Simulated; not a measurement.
Series BeMeX: binding per atom (eV) at several levels, gas phase, relaxed structures. Core potentials for I in the def2 sets, no spin–orbit coupling. Binding counts from free atoms in the multiplicity of their measured ground term, without zero-point energy. A dash marks a value that wasn't run or was left out as unsound. The structures are stationary points that may keep the symmetry of their start. Correlated methods freeze inner cores and use unrestricted references for open shells.

```tsv
species	state	geometry	PBE-D4/def2-SVP	PBE0-D4/def2-SVP	PBE0-D4/def2-TZVP	ωB97M-V/def2-TZVP	MP2/def2-TZVP
BeMeI (CH3BeI)	singlet	r2SCAN-D4/def2-TZVP	3.41	3.39	3.37	–	3.27
BeMeBr (CH3BeBr)	singlet	PBE0-D4/def2-TZVP	3.54	3.51	3.50	3.47	3.39
BeMeCl (CH3BeCl)	singlet	PBE0-D4/def2-TZVP	3.65	3.62	3.60	3.59	3.50
BeMe(OH) (CH4BeO)	singlet	PBE-D4/def2-TZVP	3.87	3.81	3.79	3.81	3.72
BeMe(CN) (C2H3BeN)	singlet	r2SCAN-D4/def2-TZVP	4.36	4.25	4.22	4.21	4.15
BeMe(CCH) (C3H4Be)	singlet	PBE0-D4/def2-TZVP	4.29	4.22	4.19	4.16	4.10
BeMe(NH2) (CH5BeN)	singlet	r2SCAN-D4/def2-TZVP	3.68	3.62	3.61	3.62	3.48
BeMe(CF3) (C2H3BeF3)	singlet	PBE0-D4/def2-SVP	4.07	3.94	3.88	–	3.84
BeMe(SiH3) (CH6BeSi)	singlet	r2SCAN-D4/def2-TZVP	3.23	3.22	3.21	3.21	3.07
BeMe(SeMe) (C2H6BeSe)	singlet	r2SCAN-D4/def2-SVP	3.66	3.62	3.61	3.58	3.48
BeMe(OMe) (C2H6BeO)	singlet	r2SCAN-D4/def2-TZVP	3.98	3.92	3.89	–	3.80
BeMe(vinyl) (C3H6Be)	singlet	PBE0-D4/def2-TZVP	4.05	4.00	3.97	3.95	3.84
BeMeEt (C3H8Be)	singlet	PBE-D4/def2-SVP	3.88	3.85	3.82	3.81	3.69
BeMe(NMe2) (C3H9BeN)	singlet	PBE-D4/def2-SVP	3.94	3.89	3.85	3.84	–
```

Estimate the column for r2SCAN-D4/def2-TZVP.

BeMeI (CH3BeI) 3.39; BeMeBr (CH3BeBr) 3.52; BeMeCl (CH3BeCl) 3.62; BeMe(OH) (CH4BeO) 3.83; BeMe(CN) (C2H3BeN) 4.21; BeMe(CCH) (C3H4Be) 4.19; BeMe(NH2) (CH5BeN) 3.61; BeMe(CF3) (C2H3BeF3) 3.89; BeMe(SiH3) (CH6BeSi) 3.24; BeMe(SeMe) (C2H6BeSe) 3.61; BeMe(OMe) (C2H6BeO) 3.91; BeMe(vinyl) (C3H6Be) 3.97; BeMeEt (C3H8Be) 3.82; BeMe(NMe2) (C3H9BeN) 3.84.

Timing: 150 timed runs behind this (inputs of 6 to 14 atoms) needed 0.2 to 42 s of wall time each (median 3.2 s), on 2 to 4 threads of various AMD EPYC, Arm Neoverse and Intel Xeon processors. Of these: PBE-D4/def2-SVP single point (14 runs, 6 to 14 atoms), 0.2 to 2.8 s each on 2 to 4 threads; PBE0-D4/def2-TZVP relaxation (4 runs, 6 to 10 atoms), 2.2 to 29 s each on 4 threads; r2SCAN-D4/def2-TZVP relaxation (5 runs, 6 to 10 atoms), 2.1 to 8 s each on 4 threads; r2SCAN-D4/def2-SVP relaxation (10 atoms), 20 s on 4 threads. This isn't a like-for-like benchmark. The hosts were shared with other jobs. The program was a development build.
